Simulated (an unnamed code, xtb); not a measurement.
**C2H7ISi (SiHMe2I): the dipole moment, rung by rung**

The species is C2H7ISi (11 atoms), meant as a singlet with charge 0. SMILES: `[H][Si](C)(C)I`. The shape is that of a GFN2-xTB optimisation.

Quantity: the dipole moment, in D. The values are calculated.

```json
{"level": "GFN2-xTB", "kind": "semi-empirical", "program": "xtb", "value (D)": "5.92"}
{"level": "GFN0-xTB", "kind": "semi-empirical", "program": "xtb", "value (D)": "4.07"}
{"level": "GFN1-xTB", "kind": "semi-empirical", "program": "xtb", "value (D)": "1.78"}
{"level": "HF/STO-3G", "kind": "Hartree–Fock", "program": "unnamed code", "value (D)": "3.33", "CPU time": "3 s"}
{"level": "HF/3-21G", "kind": "Hartree–Fock", "program": "unnamed code", "value (D)": "3.29", "CPU time": "5.3 s"}
{"level": "HF/def2-SVP (core potential)", "kind": "Hartree–Fock", "program": "unnamed code", "value (D)": "2.78", "CPU time": "12 s"}
{"level": "SVWN5/6-311G**", "kind": "LDA", "program": "unnamed code", "value (D)": "2.66", "CPU time": "18 s"}
{"level": "r2SCAN/3-21G", "kind": "meta-GGA", "program": "unnamed code", "value (D)": "2.90", "CPU time": "15 s"}
{"level": "PBE0/def2-SVP (core potential)", "kind": "global hybrid", "program": "unnamed code", "value (D)": "2.54", "CPU time": "28 s"}
{"level": "B3LYP/def2-TZVP (core potential)", "kind": "global hybrid", "program": "unnamed code", "value (D)": "2.42", "CPU time": "42 s"}
```

All-electron rows without a relativistic Hamiltonian named are non-relativistic, while core potentials hold scalar relativity, so basis and relativity change together. The values span 1.78 to 5.92 D. Magnitudes only. Sets without polarisation functions give poor dipoles. CPU times are rough (shared hosts, several kinds of processor).

Hardware used for the timed runs behind this: one thread of Intel Xeon at 2.7 GHz. The machines were shared, and the unnamed code was a development build.
